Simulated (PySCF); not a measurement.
Correlation energy of Po (polonium, neutral)

[Xe] 4f14 5d10 6s2 6p3 7s1, high-spin 5S determinant (an excited configuration). Computed with PySCF 2.14 in aug-cc-pwCVDZ-PP with ECP60MDF (6s5p4d1f, 48 functions), with a scalar-relativistic core potential. Frozen: 5s2 5p6 5d10; 6 electrons correlated.

MP2 pair energies summed by pair of shells (mhartree):

```tsv
pair	energy	share (%)
6s-6p	-28.19	50.8
6p-6p	-9.79	17.6
6p-7s	-7.48	13.5
6s-6s	-6.09	11.0
6s-7s	-3.91	7.0
```

Total MP2 correlation energy: -55.46 mhartree.

Same-spin part -19.98 and opposite-spin part -35.47 mhartree; SCS-MP2 scales them by 1/3 and 6/5 to -49.23 mhartree.

Spin-orbit coupling is strong in this species, so the high-spin LS determinant is a model state.
